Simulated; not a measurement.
# Molecular dynamics of BBrH$_{4}$O

input.yaml

```yaml
crystal:
  periodic: [false, false, false]
  atoms:
    - { symbol: B, position_ang: [0.02735, 0.001817, 0.15476] }
    - { symbol: O, position_ang: [-0.096367, -0.051764, 1.611593] }
    - { symbol: H, position_ang: [-0.996512, -0.215917, 1.898663] }
    - { symbol: H, position_ang: [1.132116, -0.131087, -0.254327] }
    - { symbol: H, position_ang: [-0.963611, -0.202344, -0.473687] }
    - { symbol: Br, position_ang: [0.093077, 2.497587, 0.585723] }
    - { symbol: H, position_ang: [0.052246, 1.157407, 1.617073] }
basis:
  gaussian: { orbitals: def2-SVP }
hamiltonian:
  xc: { name: BHLYP }
  dispersion: d4
md:
  timestep: 0.5
  n_steps: 200
  ensemble: nve
  temperature: 300.0
  initial_velocities: maxwell_boltzmann
  seed: 10961
```

Launched with:

```bash
$ dft run input.yaml --threads 1 --pin off --max-ram 2048MiB --backend cpu --events-out ev --progress --plain --runs-dir out
```

It starts at the highest image of a converged band, a first-order saddle point between two minima.

Output, in part (step lines, the closing report, with atoms numbered from 0):

```
md step     0: t =     0.00 fs  T =   300.0 K  F+E_penalty+E_count = -72822.65386299 eV  E_kin = 0.193890 eV  conserved = -72822.45997299 eV  (25 SCF iters)
[... lines left out ...]
Total energy: -72823.20226696 eV, -2676.2033219713 hartree
Atom 0 at     0.128964     0.350187     0.220354 Å, force    -1.109554     1.614644     0.122769 eV/Å
Atom 1 at    -0.185135    -0.254885     1.716962 Å, force     1.454849    -0.827084     0.533412 eV/Å
Atom 2 at    -0.613316     0.309599     2.371663 Å, force     0.026115     0.213223    -0.347963 eV/Å
Atom 3 at     1.179344    -0.110582    -0.051068 Å, force     0.487345    -0.001436    -0.006022 eV/Å
Atom 4 at    -0.823817     0.157149    -0.495749 Å, force     0.259969    -0.251772     0.392078 eV/Å
Atom 5 at     0.082596     2.502381     0.540994 Å, force     0.264785    -1.492697     0.013309 eV/Å
Atom 6 at     0.632034    -0.640168     2.132671 Å, force    -1.383509     0.745122    -0.707583 eV/Å
Dipole moment:     0.047852    -0.828383     0.924282 e Å
```

The steps, from the saved trajectory:

```
time (fs)  T (K)  potential energy less start (eV)  conserved less start (meV/atom)
        0    300                             0.000                             0.00
        3    231                             0.045                             0.11
        6    233                             0.044                             0.11
        9    232                             0.045                             0.09
       12    374                            -0.048                            -0.03
       15    365                            -0.040                             0.18
       18    576                            -0.178                            -0.01
       21    685                            -0.249                             0.02
       24    801                            -0.323                             0.14
       27   1054                            -0.487                             0.03
       30   1298                            -0.645                            -0.03
       33   1372                            -0.692                             0.09
       36   1327                            -0.664                            -0.01
       39   1025                            -0.469                            -0.06
       42    563                            -0.169                             0.13
       45    399                            -0.063                             0.12
       48    611                            -0.201                            -0.02
       51    956                            -0.424                             0.03
       54   1193                            -0.577                             0.11
       57   1261                            -0.621                            -0.02
       60   1094                            -0.513                             0.01
       63    834                            -0.344                             0.17
       66    649                            -0.225                             0.12
       69    622                            -0.208                            -0.05
       72    536                            -0.152                             0.07
       75    469                            -0.108                             0.15
       78    488                            -0.122                            -0.07
       81    380                            -0.052                            -0.03
       84    244                             0.038                             0.18
       87    323                            -0.015                             0.01
       90    487                            -0.121                            -0.06
       93    628                            -0.211                             0.16
       96    915                            -0.397                             0.05
       99   1139                            -0.542                            -0.06
```

All steps were run. The conserved energy stayed within 0.21 meV per atom of its start (net change 0.049 meV per atom), so the integration is sound. The kinetic energy rose, since the run started high on the potential surface and went downhill. A run of 0.1 ps of so small a system gives no equilibrium averages. The orbitals stay closed-shell, which can raise the energy where a bond breaks towards radicals; this wasn't checked here.

Between its relaxed ends the band would form B1–Br6, O2–H7 and break Br6–H7. These pairs go: B1–Br6 2.53 → 2.18 Å, O2–H7 1.22 → 0.99 Å, Br6–H7 1.69 → 3.57 Å. In the last frame they stand as after the step (other bonds may differ from the relaxed reactants and products). It ends as one piece, BBrH4O. Pairs count as bonded within 1.25 times the sum of covalent radii (0.12 Å more for H–H).

Last frame:

```xyz
7
Properties=species:S:1:pos:R:3
B 0.129 0.350 0.220
O -0.185 -0.255 1.717
H -0.613 0.310 2.372
H 1.179 -0.111 -0.051
H -0.824 0.157 -0.496
Br 0.083 2.502 0.541
H 0.632 -0.640 2.133
```

The run took 9.6 min on 1 thread of Arm Neoverse V1, with other jobs on the host, peak memory 0.15 GiB.
